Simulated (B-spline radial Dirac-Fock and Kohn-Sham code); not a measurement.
**Energy-loss ionisation edge P1 of Mc**

System: the Mc atom, [Rn] 5f14 6d10 7s2 7p3 (predicted ground configuration). The computed values come from a B-spline atomic structure program: the first Born approximation with generalised oscillator strengths from a Dirac-Hartree-Slater potential (longitudinal and transverse terms; continuum final states only, so no white lines or fine structure). The edge is taken at 183.9 eV (orbital energy of the model).

Edge shape dσ/dE in barn per eV:

| E − edge (eV) | 60 kV, 20 mrad | 100 kV, 10 mrad | 200 kV, 100 mrad |
| --- | --- | --- | --- |
| 1 | 113 | 60.9 | 88.4 |
| 3 | 108 | 57.6 | 88.5 |
| 6 | 103 | 53.7 | 88.6 |
| 10 | 96.7 | 49.4 | 90.1 |
| 15 | 88.6 | 44.8 | 88.3 |
| 20 | 80.2 | 40.5 | 82.3 |
| 30 | 65.8 | 33.4 | 72.1 |
| 40 | 54.4 | 27.6 | 66.3 |
| 50 | 45.2 | 22.9 | 65.7 |
| 65 | 34.7 | 17.7 | 59.6 |
| 80 | 27.1 | 13.9 | 44.1 |
| 100 | 20.1 | 10.4 | 32.7 |
| 125 | 14.3 | 7.44 | 25.1 |
| 150 | 10.4 | 5.49 | 20.6 |
| 200 | 6.05 | 3.23 | 15.1 |
| 250 | 3.79 | 2.04 | 11.6 |
| 300 | 2.53 | 1.37 | 9.07 |

For the first setting the maximum lies 1 eV above the edge. The intensity 300 eV above the edge is 2.2 % of the maximum.
